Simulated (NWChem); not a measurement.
```
       SMILES          formula  geometry optimised at
-  ----------  ---------------  ---------------------
A    [Cl][Ag]             AgCl          PBE0/def2-SVP
B      O[Si]O  SiH2O2, singlet          PBE0/def2-SVP
C  F[Se][SeH]            HSe2F          PBE0/def2-SVP
D    [Cl][Cs]             CsCl          PBE0/def2-SVP
```

Task: Rank by vertical ionisation energy (ΔSCF), lowest first, as NWChem gives it at PBE/def2-SVP; def2 core potentials past Kr. Flexible species stand in one conformer each, which need not be the lowest.

Result: D (8.39 eV), C (9.07 eV), B (9.36 eV), A (9.99 eV)
